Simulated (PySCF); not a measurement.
**Telling isomers of C6H8O apart by NMR**

Theoretical values (PySCF): coordinates at the GFN2-xTB level, PBE0/pcSseg-1 with gauge-including orbitals. Averaged over atoms made equivalent by symmetry, fast rotation or ring inversion, non-relativistic, a single conformation, isolated molecule.

Shifts are taken against calculated references (same method and geometry level): ¹H and ¹³C against TMS. Where no couplings were computed, multiplicities follow the n + 1 count of equivalent neighbours, and m marks all less simple cases (inequivalent or close neighbours, rings, F or P nearby). Shifts are as computed. Against solution values, carbons near 30 ppm lie about +3 ppm off and those near 130 ppm about +5 ppm. Of 1211 compounds with measured shifts, 218 miss one by over three times the rms of a fit or turn the order of signals round; such compounds aren't used in these exercises.

(1) Tabulate the signals of `COC1=CC=CC1`, `C=C[C@@H]1C=COC1` and their relative energies.

(2) What is the quickest way to tell COC1=CC=CC1 from C=C[C@@H]1C=COC1?

## Answers

(1) 
| SMILES | carbon types | δC | δH | E rel. (kcal/mol) |
| --- | --- | --- | --- | --- |
| COC1=CC=CC1 | 1×C 3×CH 1×CH2 1×CH3 | 178.5, 139.4, 125.4, 103.6, 58.1, 43.4 | 6.53 (m, 1H), 5.87 (m, 1H), 5.26 (d, 1H), 3.84 (s, 3H), 3.01 (m, 2H) | 0.0 |
| C=C[C@@H]1C=COC1 | 4×CH 2×CH2 | 155.0, 151.6, 119.3, 107.0, 77.1, 54.1 | 6.32 (d, 1H), 5.99 (m, 1H), 5.28 (m, 1H), 5.17 (m, 1H), 4.81 (m, 1H), 4.67 (m, 1H), 4.20 (m, 1H), 3.74 (m, 1H) | 7.3 |

Energies are electronic energies at PBE0/pcSseg-1 on these geometries, without zero-point or thermal terms, each for the one conformer computed, which needn't be the lowest.

(2) Both give the same number of carbon signals, but DEPT or the intensities differ. The first has an alkene carbon bearing oxygen (C) at 178.5 ppm, the second a terminal =CH2 carbon at 119.3 ppm. Their most deshielded carbons lie at 178.5 and 155.0 ppm.

Two timed runs behind this (PBE0/pcSseg-1 NMR shielding; inputs of 15 atoms) needed 17 s of wall time each, on one thread of Arm Neoverse V1. The hosts were shared, so the times are rough.
